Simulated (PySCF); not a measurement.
C3H6BFO, SMILES OCB(C=C)F.

Geometry: ωB97X-D3(BJ)/def2-SVP. This is a generated structure with no PubChem entry under its InChIKey; it may be hypothetical. Other conformers were not sampled.

Two levels are set side by side: TDA-PBE/def2-SVPD (PySCF) and TDA-LC-ωPBE/def2-SVPD (PySCF). Vertical, same geometry. The lowest singlet is HOMO→LUMO 100 % with PBE and HOMO→LUMO 76 %, HOMO−2→LUMO 12 % with the other functional; states are paired by order. Differences are taken from unrounded values.

```
quantity                               TDA-PBE
-------------------------------------  -------
lowest singlet excitation (eV)            3.44
lowest triplet excitation (TDA) (eV)      3.26
first bright state (f over 0.05) (eV)     6.39
its oscillator strength                   0.40
```

Question: These are the TDA-PBE values. What does TDA-LC-ωPBE give? (Estimate from the structure and the level; the computed values follow.)

Answer: 
```csv
quantity,TDA-LC-ωPBE,TDA-PBE minus TDA-LC-ωPBE
lowest singlet excitation (eV),5.39,-1.95
lowest triplet excitation (TDA) (eV),3.64,-0.37
first bright state (f over 0.05) (eV),6.90,-0.51
its oscillator strength,0.34,0.05
```

A lower first singlet is the usual sign of a functional without exact exchange. Differences between two approximate levels are no errors against the true value.

Rough cost on one machine, each run with all the roots and properties that it gave: TDA-LC-ωPBE against TDA-PBE about 3 times.
